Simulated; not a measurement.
Species: Sb II. Configuration: [Kr] 4d10 5s2 5p2.

Method: Dirac Kohn-Sham, LDA (Slater exchange, VWN5 correlation), spin-unpolarised, spherical densities, finite nucleus; open shells fill j = l - 1/2 first; Fermi nuclear charge, rms radius 4.6802 fm; computed with a radial shooting solver on a logarithmic mesh with Libxc functionals.

Energy parts (eV):
total: -176263.730
kinetic: 185941.919
electron-nucleus: -427753.160
Hartree: 70032.926
exchange-correlation: -4485.415

Orbitals (lengths in bohr, moments of r in powers of bohr; r(90%) holds 90 % of the orbital's charge):
| orbital | occ. | eigenvalue (eV) | r(90%) | <1/r> |
|---|---|---|---|---|
| 1s1/2 | 2 | -30256.30 | 0.0511 | 54.27 |
| 2s1/2 | 2 | -4610.705 | 0.190 | 12.61 |
| 2p1/2 | 2 | -4316.543 | 0.169 | 12.60 |
| 2p3/2 | 4 | -4065.085 | 0.177 | 11.70 |
| 3s1/2 | 2 | -910.0745 | 0.487 | 4.469 |
| 3p1/2 | 2 | -789.5951 | 0.484 | 4.382 |
| 3p3/2 | 4 | -743.2088 | 0.500 | 4.159 |
| 3d3/2 | 4 | -529.5605 | 0.478 | 4.011 |
| 3d5/2 | 6 | -519.9090 | 0.483 | 3.954 |
| 4s1/2 | 2 | -156.5777 | 1.14 | 1.774 |
| 4p1/2 | 2 | -115.7569 | 1.22 | 1.660 |
| 4p3/2 | 4 | -107.0794 | 1.27 | 1.587 |
| 4d3/2 | 4 | -42.4726 | 1.58 | 1.307 |
| 4d5/2 | 6 | -41.2187 | 1.60 | 1.288 |
| 5s1/2 | 2 | -20.7116 | 3.15 | 0.6025 |
| 5p1/2 | 2 | -12.5653 | 3.87 | 0.4945 |
| 5p3/2 | 0 | -11.8091 | 4.02 | 0.4734 |

The highest occupied level is 5p1/2 at -12.565 eV. Summed over all electrons, <r^2> = 47.10 bohr^2, which gives a Langevin (diamagnetic) susceptibility term of -37.3 x 10^-6 cm^3/mol. For comparison, the ionisation energy in NIST's Atomic Spectra Database is 16.63 eV (measured). In exact Kohn-Sham theory the highest level is minus the ionisation energy, but local and semilocal functionals leave it too shallow, through self-interaction and a potential that decays too fast; potentials with the right tail come closer. The electron density at the nucleus is 2.081e+05 e/bohr^3.

Beside tabulated values, note that spin-unpolarised runs miss the spin-polarisation part of the exchange energy of open shells.

Timing: the run behind this needed 0.11 s of wall time on one thread of Arm Neoverse V2. The host was shared, so the time is rough.
